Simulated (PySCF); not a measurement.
Highest occupied level (eV) of eight halogen compounds: PBE beside CAM-B3LYP, computed with PySCF for isolated molecules in the bases named; differences from unrounded values. The eight are the first of their class met in an unordered collection, after screening for sound electronic states; none was chosen by its value. Each molecule has one DFT geometry for both levels.

| molecule | basis | CAM-B3LYP | PBE | difference |
|---|---|---|---|---|
| (1Z)-1,2-difluorobuta-1,3-diene (C₄H₄F₂), SMILES C=C/C(=C/F)F | def2-TZVP | -8.11 | -5.73 | 2.37 |
| C4H2ClF, SMILES F/C(Cl)=C\C#C | def2-TZVP | -8.35 | -6.00 | 2.35 |
| chlorocyclobutane (C₄H₇Cl), SMILES ClC1CCC1 | def2-TZVP | -9.52 | -6.73 | 2.79 |
| 2-bromo-1,1-difluoroethane (C2H3BrF2), SMILES FC(F)CBr | def2-TZVP | -9.75 | -7.04 | 2.72 |
| 1,3-dibromopropa-1,2-diene (C₃H₂Br₂), SMILES BrC=C=CBr | def2-TZVP | -8.92 | -6.51 | 2.41 |
| C4H5Br, SMILES C=C=C(C)Br | def2-TZVP | -8.37 | -5.93 | 2.45 |
| (1Z)-1-chloro-2-fluorobuta-1,3-diene (C4H4ClF), SMILES C=C/C(F)=C/Cl | def2-TZVP | -8.08 | -5.80 | 2.28 |
| (1S)-1-bromo-1-chloroethane (C₂H₄BrCl), SMILES [C@H](Cl)(Br)C | def2-TZVP | -9.52 | -6.85 | 2.66 |

PBE lies below CAM-B3LYP in 0 and above it in 8 of the eight; the mean signed difference is 2.50 and the largest 2.79 eV.
